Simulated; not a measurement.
Task: These are the eigenvalues of the occupied orbitals of an atom or ion with whole-number occupations (hartree). All-electron calculation, scalar-relativistic Kohn-Sham, PBE, spin-polarised, spherical densities, finite nucleus; Fermi nuclear charge, rms radius of each element as measured or else 0.836 A^(1/3) + 0.57 fm. Program: a radial shooting solver on a logarithmic mesh with Libxc functionals.

orbital  eigenvalue
1s up     -5537.185
1s down   -5536.992
2s up     -1204.680
2s down   -1204.571
2p up     -996.3432
2p down   -996.1849
3s up     -425.4303
3s down   -425.2626
3p up     -367.9837
3p down   -367.7945
3d up     -327.0642
3d down   -326.8898
4s up     -208.2694
4s down   -207.4400
4p up     -186.8348

Which element is it, and in what charge state? The configuration may be excited. Open shells, if any, are filled with parallel spins first.

Result: Z = 101, mendelevium, charge +68: Md68+ in [Ar] 3d10 4s2 4p3. The list shows which subshells hold electrons but not how many an open one holds; the 1s level, -5537.2 hartree, gives Z - s = 105.2 by -(Z - s)^2/2, which with screening and relativity narrows Z to a few neighbours, and the depths of the outer levels then fix element, charge and occupations together.

Cost: the calculation behind this took 0.16 s of wall time on one thread (processor not recorded).
